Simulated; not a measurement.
All-electron atom: Au IV in [Xe] 4f14 5d8 (the NIST ground configuration). All-electron calculation, scalar-relativistic Kohn-Sham, PBEsol, spin-polarised, spherical densities, finite nucleus; open shells are filled with parallel spins first (spin-orbit coupling, left out, can overturn this in heavy ions); Fermi nuclear charge, rms radius 5.4371 fm. Program: a radial shooting solver on a logarithmic mesh with Libxc functionals.

Normalised radial functions P(r) = r R(r), r in bohr:

r	4f down	6s up
0.0009963	0.0000	0.0324
0.001151	0.0000	0.0359
0.001339	0.0000	0.0399
0.001547	0.0000	0.0441
0.001801	0.0000	0.0487
0.00208	0.0000	0.0533
0.002421	0.0000	0.0584
0.002796	0.0000	0.0633
0.003255	0.0000	0.0685
0.003759	0.0000	0.0732
0.004377	0.0000	0.0777
0.005054	0.0000	0.0813
0.005884	0.0000	0.0839
0.006795	0.0000	0.0850
0.007911	0.0001	0.0840
0.009136	0.0001	0.0806
0.01064	0.0002	0.0737
0.01228	0.0003	0.0634
0.0143	0.0005	0.0483
0.01665	0.0009	0.0283
0.01923	0.0014	0.0052
0.02238	0.0025	-0.0230
0.02585	0.0041	-0.0519
0.03009	0.0069	-0.0822
0.03475	0.0111	-0.1075
0.04046	0.0183	-0.1260
0.04672	0.0290	-0.1312
0.05439	0.0463	-0.1192
0.06282	0.0710	-0.0884
0.07313	0.1093	-0.0358
0.08446	0.1611	0.0283
0.09832	0.2367	0.1000
0.1136	0.3322	0.1568
0.1322	0.4609	0.1865
0.1527	0.6090	0.1713
0.1777	0.7880	0.1033
0.2053	0.9688	-0.0016
0.2389	1.1543	-0.1284
0.276	1.3050	-0.2268
0.3213	1.4148	-0.2671
0.374	1.4551	-0.2161
0.4319	1.4214	-0.0862
0.5028	1.3138	0.1026
0.5807	1.1568	0.2773
0.676	0.9547	0.3959
0.7807	0.7514	0.4033
0.9089	0.5468	0.2853
1.05	0.3786	0.0738
1.222	0.2379	-0.2054
1.411	0.1416	-0.4647
1.643	0.0747	-0.6755
1.897	0.0369	-0.7796
2.209	0.0156	-0.7767
2.551	0.0060	-0.6828
2.97	0.0019	-0.5262
3.43	0.0005	-0.3642
3.993	0.0001	-0.2144
4.611	0.0000	-0.1115
5.368	0.0000	-0.0468
6.2	0.0000	-0.0170
7.217	0.0000	-0.0047

4f down: eigenvalue -117.65 eV, 0 radial nodes, <r> = 0.498 bohr, 90 % of the charge inside 0.799 bohr. 6s up (empty): eigenvalue -33.664 eV, 5 radial nodes at r = 0.0198, 0.0795, 0.205, 0.464, 1.09 bohr, <r> = 2.26 bohr, 90 % of the charge inside 3.23 bohr.

The run behind this needed 0.31 s on one thread (processor not recorded).
